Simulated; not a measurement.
`[CH3][Sn]([NH2])([NH2])[NH2]` → `NN` + `[CH3][Sn][NH2]`  (stannylene formation by 1,1-elimination)

Isolated molecules relaxed with PBE0-D4/def2-TZVP; ΔE leaves out vibrations. CBS: MP2 limit from def2 TZ/QZ plus the TZ coupled-cluster correction, frozen cores. This one scheme is used for every species. Functionals use def2-TZVPP. HSE06 is defined as in plane-wave codes. def2 core potentials past Kr. For Sn outer-core shells are correlated without core-valence functions, which leaves a few kJ/mol of doubt a bond. One conformer a species, not always the lowest.

Is it downhill or uphill in electronic energy at CCSD(T)/CBS, and by how much? (An estimate is asked.)

The program gave: Uphill: ΔE = +208.7 kJ/mol.

What do these levels give: LDA (SPW92), PBE0-D4, HSE06-D4, ωB97M-V, r2SCAN, PBE0, CAM-B3LYP, RPA@PBE/def2-TZVPP, MP2/def2-SVP, CCSD/def2-SVP, SCS-MP2/def2-TZVPP, CCSD/def2-TZVPP? (Estimate.)

The calculation gave: LDA (SPW92) 185.3, PBE0-D4 184.1, HSE06-D4 183.6, ωB97M-V 190.2, r2SCAN 189.5, PBE0 175.1, CAM-B3LYP 173.1, RPA@PBE/def2-TZVPP 189.9, MP2/def2-SVP 191.9, CCSD/def2-SVP 165.0, SCS-MP2/def2-TZVPP 203.7, CCSD/def2-TZVPP 200.5 kJ/mol.

What do rigid-rotor, harmonic-oscillator terms from PBE0-D4/def2-TZVP frequencies (298.15 K, 1 bar) make of the CCSD(T)/CBS value? (Estimate.)

The calculation gave: ΔZPE = +4.5 kJ/mol, ΔH = +212.2 kJ/mol, ΔS = 146 J/(mol·K), ΔG = +168.6 kJ/mol. Modes under 50 cm⁻¹ make the entropy rough.

Largest T1 diagnostic among the species: 0.016.

At CCSD(T), def2-SVP lies −42.4 kJ/mol from the extrapolated value and def2-TZVPP −3.0 kJ/mol. From PBE to PBE0 (25 % exact exchange), in def2-TZVPP and without D4, ΔE moves by +16.0 kJ/mol. In def2-TZVPP, CCSD(T) changes the Hartree–Fock value by +27.5 kJ/mol (the triples alone add +5.3 kJ/mol) and MP2 changes it by +38.3 kJ/mol.

Wall times of runs on species here (6 to 14 atoms): PBE0-D4/def2-TZVPP single point (3 runs), 0.75 to 3.3 s each; CCSD(T)/def2-SVP single point (3 runs), 0.35 to 12 s each; B97M-V/def2-TZVPP single point (3 runs), 2.7 to 7 s each; CCSD(T)/def2-TZVPP single point (3 runs), 2.1 s to 10 min each; PBE0-D4/def2-TZVP relaxation (3 runs), 4.5 to 75 s each; PBE0-D4/def2-TZVP vibrational analysis (3 runs), 9 s to 5.1 min each. They ran on 2 to 4 threads of Intel Xeon Platinum 8488C (where recorded). Some hosts were shared, and the program was a development build.
